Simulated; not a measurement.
Program: an electronic-structure code. Geometries: PBE0-D4/def2-TZVP. ΔE: electronic, gas phase. CCSD(T)/CBS adds triple-zeta CCSD(T) − MP2 to the extrapolated MP2 energy (def2 sets, frozen cores). Functionals use def2-TZVPP. def2 core potentials past Kr. For Sn outer-core shells are correlated without core-valence functions, which leaves a few kJ/mol of doubt a bond. Scalar relativity is left out up to krypton. One conformer a species, not always the lowest.

`[CH3][Sn-]1[O]C(C(F)(F)F)=CC(C(F)(F)F)=[O+]1` + `C[O][Zn][OH]` → `C[O][Sn][CH3]` + `[OH][Zn-]1[O]C(C(F)(F)F)=CC(C(F)(F)F)=[O+]1`  (redistribution)

```csv
level,ΔE (eV)
PBE-D4,0.02
BHLYP-D4,-0.10
CAM-B3LYP-D4,-0.04
r2SCANh,-0.08
BHLYP,-0.15
HF/def2-TZVPP,-0.29
MP2/def2-TZVPP,0.01
HF/CBS(def2),-0.30
```

Question: What does CCSD(T)/CBS give? (An estimate is asked.)

Answer: the program gave: -0.08 eV. The listed levels differ from it by 0.10, -0.02, 0.04, 0.00, -0.07, -0.21, 0.09, -0.22 eV.

Largest T1 diagnostic among the species: 0.017.

The D4 term adds +0.04 eV with B3LYP and +0.03 eV with PBE0; it sums over pairs of atoms, weighted by their polarisabilities, and B3LYP, whose exchange is more repulsive, gets the larger term. In def2-TZVPP, CCSD(T) changes the Hartree–Fock value by +0.19 eV (the triples alone add +0.02 eV) and MP2 by +0.31 eV. Leaving LDA and LC-ωPBE aside and taking each functional with its dispersion term where it has one, the values, not all of them listed here, spread over 0.15 eV, from BHLYP-D4 to BLYP-D4.

B3LYP here is the variant with VWN-RPA as its local correlation; programs differ in this.

Wall-clock times of runs on species here (8 to 19 atoms): BHLYP-D4/def2-TZVPP single point (4 runs), 2.3 to 4.1 s each on 2 to 11 threads, plus one NVIDIA H100 GPU for 2 of the runs; PBE0-D4/def2-TZVP vibrational analysis (2 runs), 45 to 81 s each on 2 to 4 threads, plus one NVIDIA H100 GPU for one of the runs. They ran on AMD EPYC 7R13 or Arm Neoverse V1. The hosts and some GPUs were shared, so the times are rough. The program was a development build.
